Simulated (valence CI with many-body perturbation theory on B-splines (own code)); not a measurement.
## E1 transitions of Ra LXXXIV

Method: configuration interaction combined with many-body perturbation theory (CI+MBPT): three valence electrons over a frozen Dirac-Fock core [He], radial functions for each j: 11 s, 11 p, 10 d, 8 f, 5 g, 2 h, with the one-electron correlation potential Σ1 (screened to all orders), the two-electron term Σ2, the three-electron term Σ3, Breit, model QED; selected single and double excitations, second order for the rest, scaled by the run's own slope (own B-spline code, finite nucleus).

The last digits are not significant, and no measured levels were compared; by estimate large intervals hold to a few tenths of a per cent, small ones and those within an open d or f shell to about a per cent.

Lines 51 to 100 of 587 in falling wavelength, among levels below 25152 eV, chosen from the strongest by gf and those to the six lowest levels. Wavelengths and rates use the calculated energies. Electric multipoles are in the length gauge, E1 and E2 with the static RPA response of the core. Weak lines are less certain than strong ones. Lines between different terms over intervals too small for the method are left out, as are lines whose strength nearly cancels. The highest levels of a list are the least certain.

Levels are named by their leading jj configuration (3d3/2^4 stands for four electrons in 3d with j = 3/2), which in mixed levels can hold well under half, so a name can repeat and another be missing. Letters in brackets count levels of one name in rising energy.

| λ vac (nm) | Upper | Lower | A (s⁻¹) | log gf | Branch % |
| --- | --- | --- | --- | --- | --- |
| 4.005 | (2p1/2 2p3/2 3d5/2) J=7/2 [a] | (2p1/2 2p3/2 3p3/2) J=5/2 [a] | 1.69e+11 | -0.49 | 0.1 |
| 3.982 | (2s 2p1/2 3d5/2) J=5/2 [a] | (2s 2p1/2 3p3/2) J=3/2 [a] | 1.70e+11 | -0.62 | 0.0 |
| 3.970 | (2p3/2^2 3d5/2) J=7/2 | (2p3/2^2 3p3/2) J=5/2 | 1.38e+11 | -0.58 | 0.1 |
| 3.965 | (2p1/2 2p3/2 3d5/2) J=9/2 | (2p1/2 2p3/2 3p3/2) J=7/2 | 1.49e+11 | -0.46 | 0.2 |
| 3.963 | (2p3/2^2 3d5/2) J=9/2 | (2p3/2^2 3p3/2) J=7/2 | 1.79e+11 | -0.38 | 0.1 |
| 3.961 | (2p3/2^2 3d5/2) J=5/2 [b] | (2p3/2^2 3p3/2) J=3/2 [b] | 1.67e+11 | -0.63 | 0.0 |
| 3.957 | (2s 2p1/2 3d5/2) J=7/2 | (2s 2p1/2 3p3/2) J=5/2 | 1.32e+11 | -0.61 | 0.0 |
| 3.947 | (2s 2p3/2 3d5/2) J=5/2 [b] | (2s 2p3/2 3p3/2) J=3/2 [b] | 1.64e+11 | -0.64 | 0.0 |
| 3.914 | (2s 2p1/2 3d5/2) J=5/2 [b] | (2s 2p1/2 3p3/2) J=3/2 [b] | 1.54e+11 | -0.67 | 0.0 |
| 3.900 | (2s 2p3/2 3d5/2) J=7/2 [b] | (2s 2p3/2 3p3/2) J=5/2 [b] | 1.99e+11 | -0.44 | 0.0 |
| 3.879 | (2s^2 3d5/2) J=5/2 | (2s^2 3p3/2) J=3/2 | 2.01e+11 | -0.56 | 0.0 |
| 3.330 | (2s 2p1/2^2) J=1/2 | (2s^2 2p1/2) J=1/2 | 4.20e+10 | -1.85 | 100.0 |
| 3.247 | (2p1/2^2 2p3/2) J=3/2 | (2s 2p1/2 2p3/2) J=1/2 | 2.04e+10 | -1.89 | 0.0 |
| 2.929 | (2s 2p1/2 4d3/2) J=3/2 [b] | (2s 2p1/2 4p1/2) J=1/2 [b] | 8.49e+11 | -0.36 | 0.1 |
| 2.900 | (2s 2p1/2 4d3/2) J=1/2 | (2s 2p1/2 4p1/2) J=1/2 [b] | 1.39e+12 | -0.45 | 0.1 |
| 2.872 | (2s^2 4d3/2) J=3/2 | (2s^2 4p1/2) J=1/2 | 1.61e+12 | -0.10 | 0.1 |
| 2.866 | (2s 2p1/2 4d3/2) J=3/2 [a] | (2s 2p1/2 4p1/2) J=1/2 [a] | 1.59e+12 | -0.11 | 0.2 |
| 2.862 | (2s 2p1/2 4d3/2) J=5/2 | (2s 2p1/2 4p1/2) J=3/2 | 1.59e+12 | 0.07 | 0.3 |
| 2.858 | (2p1/2^2 4d3/2) J=3/2 | (2p1/2^2 4p1/2) J=1/2 | 1.51e+12 | -0.13 | 0.3 |
| 2.820 | (2s 2p1/2 4d3/2) J=3/2 [b] | (2s 2p1/2 4p1/2) J=3/2 | 7.64e+11 | -0.44 | 0.0 |
| 2.803 | (2s 2p1/2 4p3/2) J=3/2 [b] | (2s 2p1/2 4s) J=1/2 [b] | 1.13e+12 | -0.27 | 0.2 |
| 2.777 | (2s 2p1/2 4p3/2) J=1/2 | (2s 2p1/2 4s) J=1/2 [b] | 1.85e+12 | -0.37 | 0.3 |
| 2.754 | (2s 2p1/2 4p3/2) J=3/2 [a] | (2s 2p1/2 4s) J=1/2 [a] | 2.10e+12 | -0.02 | 0.7 |
| 2.748 | (2s^2 4p3/2) J=3/2 | (2s^2 4s) J=1/2 | 2.16e+12 | -0.01 | 1.6 |
| 2.740 | (2p1/2^2 4p3/2) J=3/2 | (2p1/2^2 4s) J=1/2 | 1.92e+12 | -0.06 | 0.4 |
| 2.738 | (2s 2p1/2 4p3/2) J=5/2 | (2s 2p1/2 4s) J=3/2 | 2.12e+12 | 0.16 | 1.6 |
| 2.731 | (2s 2p1/2 4p3/2) J=3/2 [b] | (2s 2p1/2 4s) J=3/2 | 9.83e+11 | -0.36 | 0.2 |
| 2.590 | (2p1/2^2 2p3/2) J=3/2 | (2s 2p1/2 2p3/2) J=5/2 | 1.15e+11 | -1.34 | 0.2 |
| 1.238 | (2p1/2 2p3/2 3d3/2) J=5/2 [b] | (2p1/2 2p3/2 3p1/2) J=3/2 [b] | 2.87e+12 | -0.40 | 0.1 |
| 1.233 | (2s 2p1/2 3d3/2) J=3/2 [b] | (2s 2p1/2 3p1/2) J=1/2 [b] | 2.73e+12 | -0.60 | 0.1 |
| 1.230 | (2p1/2 2p3/2 3d3/2) J=3/2 [b] | (2p1/2 2p3/2 3p1/2) J=3/2 [b] | 3.04e+12 | -0.56 | 0.1 |
| 1.201 | (2s 2p3/2 3d3/2) J=5/2 [a] | (2s 2p3/2 3p1/2) J=3/2 [a] | 2.38e+12 | -0.51 | 0.1 |
| 1.200 | (2s 2p3/2 3d3/2) J=5/2 [a] | (2s 2p3/2 3p1/2) J=5/2 | 2.73e+12 | -0.45 | 0.1 |
| 1.196 | (2s 2p3/2 3d3/2) J=3/2 [b] | (2s 2p3/2 3p1/2) J=1/2 | 2.76e+12 | -0.63 | 0.1 |
| 1.194 | (2p3/2^2 3d3/2) J=7/2 | (2p3/2^2 3p1/2) J=5/2 | 5.25e+12 | -0.05 | 0.2 |
| 1.193 | (2s 2p3/2 3d3/2) J=5/2 [b] | (2s 2p3/2 3p1/2) J=3/2 [b] | 5.21e+12 | -0.18 | 0.1 |
| 1.192 | (2p3/2^2 3d3/2) J=3/2 [a] | (2p3/2^2 3p1/2) J=3/2 | 4.13e+12 | -0.45 | 0.1 |
| 1.192 | (2p3/2^2 3d3/2) J=5/2 | (2p3/2^2 3p1/2) J=5/2 | 2.80e+12 | -0.45 | 0.1 |
| 1.191 | (2s 2p3/2 3d3/2) J=3/2 [a] | (2s 2p3/2 3p1/2) J=3/2 [a] | 4.17e+12 | -0.45 | 0.1 |
| 1.191 | (2p3/2^2 3d3/2) J=5/2 | (2p3/2^2 3p1/2) J=3/2 | 2.46e+12 | -0.50 | 0.1 |
| 1.190 | (2p3/2^2 3d3/2) J=3/2 [b] | (2p3/2^2 3p1/2) J=1/2 | 5.17e+12 | -0.36 | 0.1 |
| 1.190 | (2s^2 3d3/2) J=3/2 | (2s^2 3p1/2) J=1/2 | 5.06e+12 | -0.37 | 0.1 |
| 1.189 | (2s 2p3/2 3d3/2) J=7/2 | (2s 2p3/2 3p1/2) J=5/2 | 5.13e+12 | -0.06 | 0.1 |
| 1.188 | (2p1/2^2 3d3/2) J=3/2 | (2p1/2^2 3p1/2) J=1/2 | 5.22e+12 | -0.35 | 0.8 |
| 1.187 | (2p1/2 2p3/2 3d3/2) J=5/2 [a] | (2p1/2 2p3/2 3p1/2) J=3/2 [a] | 4.12e+12 | -0.28 | 0.8 |
| 1.186 | (2p3/2^2 3p3/2) J=5/2 | (2p3/2^2 3s) J=3/2 | 3.68e+12 | -0.33 | 0.4 |
| 1.185 | (2s 2p1/2 3d3/2) J=3/2 [a] | (2s 2p1/2 3p1/2) J=1/2 [a] | 5.01e+12 | -0.37 | 0.5 |
| 1.184 | (2p3/2^2 3d3/2) J=1/2 | (2p3/2^2 3p1/2) J=3/2 | 5.37e+12 | -0.65 | 0.1 |
| 1.184 | (2p3/2^2 3p3/2) J=1/2 | (2p3/2^2 3s) J=3/2 | 7.76e+12 | -0.49 | 0.8 |
| 1.182 | (2s 2p3/2 3d3/2) J=1/2 [a] | (2s 2p3/2 3p1/2) J=3/2 [a] | 5.48e+12 | -0.64 | 0.2 |

A run of the calculation behind this took 1.7 min on one thread of Arm Neoverse V2. The host was shared with other jobs, which can slow a run.
